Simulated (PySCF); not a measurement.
Simulated C 1s region for `Fc1cncn1[SiH3]`, binding energy against the vacuum level.

Every computed line was given a Gaussian of 1.0 eV full width at half maximum and an area set by the number of equivalent atoms; the highest printed point is 100. Theory: PySCF 2.14.0, delta-SCF UKS SCAN, pcX-2 on the ionised atom, pcseg-1 elsewhere, spin-free X2C.

binding energy (eV), intensity and a bar:
```
    289.5          0 
    289.6          1 
    289.7          2 
    289.8          3 #
    289.9          5 #
    290.0          9 ###
    290.1         14 ####
    290.2         22 #######
    290.3         32 ##########
    290.4         44 #############
    290.5         57 #################
    290.6         70 #####################
    290.7         82 #########################
    290.8         91 ###########################
    290.9         97 #############################
    291.0        100 ##############################
    291.1        100 ##############################
    291.2         98 #############################
    291.3         96 #############################
    291.4         95 #############################
    291.5         96 #############################
    291.6         98 #############################
    291.7        100 ##############################
    291.8        100 ##############################
    291.9         98 #############################
    292.0         92 ############################
    292.1         83 #########################
    292.2         72 ######################
    292.3         60 ##################
    292.4         49 ###############
    292.5         40 ############
    292.6         35 ###########
    292.7         35 ##########
    292.8         39 ############
    292.9         46 ##############
    293.0         57 #################
    293.1         68 ####################
    293.2         79 ########################
    293.3         87 ##########################
    293.4         91 ###########################
    293.5         90 ###########################
    293.6         85 #########################
    293.7         76 #######################
    293.8         64 ###################
    293.9         51 ###############
    294.0         38 ###########
    294.1         27 ########
    294.2         18 #####
    294.3         12 ###
    294.4          7 ##
    294.5          4 #
    294.6          2 #
    294.7          1 
    294.8          1 
    294.9          0
```

Task: How many maxima does the curve show, and how many computed lines lie under it?

Result: The curve has 3 maxima (at 291.0, 291.8 and 293.4 eV). Under it lie 3 lines from 3 inequivalent carbon sites.

Task: Decompose the envelope and assign each component. Numbering: `[F:1][c:2]1[cH:3][n:4][cH:5][n:6]1[SiH3:7]`.

Result: 
```json
{"position (eV)": "290.92", "relative area": "1", "line": "C 1s", "atoms": "C3", "environment": "aromatic CH next to a ring nitrogen"}
{"position (eV)": "291.89", "relative area": "1", "line": "C 1s", "atoms": "C5", "environment": "aromatic CH next to a ring nitrogen"}
{"position (eV)": "293.44", "relative area": "1", "line": "C 1s", "atoms": "C2", "environment": "aromatic C–F carbon"}
```

Task: What are the centre and the root-mean-square width of the whole band?

Result: The area-weighted mean of the lines is 292.08 eV. Their own spread about it is 1.04 eV (rms) and each Gaussian has σ = 1.0/2.355 = 0.42 eV; the variances add, which gives 1.12 eV.

The listed C 1s values span 2.52 eV, from C3 (bonded to N (aromatic in the SMILES), C (aromatic in the SMILES) and H) to C2 (bonded to F, N (aromatic in the SMILES) and C (aromatic in the SMILES)). Summing the Pauling electronegativity differences to the bonded atoms, each weighted by its formal bond order, gives +0.39 for the lowest site and +2.17 for the highest; no listed site has a larger sum than the highest.

Shake-up satellites, vibrational structure and lifetime widths aren't simulated. Geometry: PBE0-D3(BJ)/def2-SVP; no solvent, vibrations or thermal averaging.

On an Arm Neoverse V2 with one thread, no GPU, shared host with 96 logical CPUs at a one-minute load of 66, this took 60 s and 0.59 GiB of memory at its peak.
